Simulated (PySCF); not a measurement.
Gas-phase reaction: In(CH₃)₃ + 6 C₃H₄ (cyclic) ⇌ InCH₃ + 5 C₄H₆ (cyclic)

Method: PySCF energies plus ideal-gas RRHO corrections (1 bar). † marks an energy on the PBE0/def2-TZVP geometry and frequencies; other levels use their own. MP2 freezes the core. All species are closed-shell singlets. In: scalar-relativistic def2 core potential, no spin-orbit coupling. Methyl groups turn as free rotors in In(CH₃)₃. InCH₃: computed as isolated molecules; such fragments, hydroxides, amides, oligomers or adducts are transient or little studied in the gas. MP2 isn't extrapolated to the basis-set limit; its ΔH°(298 K) is -796.8 kJ in def2-SVP and -800.3 kJ in def2-TZVPP. The harmonic model lacks anharmonicity and excited electronic states, which grow with temperature; levels with a mode under 35 cm⁻¹ are left out. Soft modes under 120 cm⁻¹ make the harmonic entropy rough for In(CH₃)₃.

```csv
level,"ΔE electronic, kJ","ΔH°(298 K), kJ","ΔS°(298 K), J/K","ΔG°(2500 K), kJ"
BLYP/def2-TZVP†,-793,-745,-258,-69
HF/def2-TZVP†,-867,-820,-258,-144
M06-2X/def2-TZVP†,-768,-720,-258,-44
MP2/def2-TZVPP†,-848,-800,-258,-124
PBE/def2-TZVP†,-837,-790,-258,-114
PBE0/def2-SVP†,-906,-859,-258,-183
PBE0/def2-TZVP,-870,-822,-258,-146
r2SCAN/def2-TZVP†,-835,-787,-258,-111
LDA/def2-TZVP†,-924,-877,-258,-201
ωB97M-V/def2-TZVP†,-845,-798,-258,-122
ωB97X-V/def2-TZVP†,-850,-803,-258,-127
```
ΔH° is lowest at LDA/def2-TZVP† and highest at M06-2X/def2-TZVP†. No reference value is set beside these.
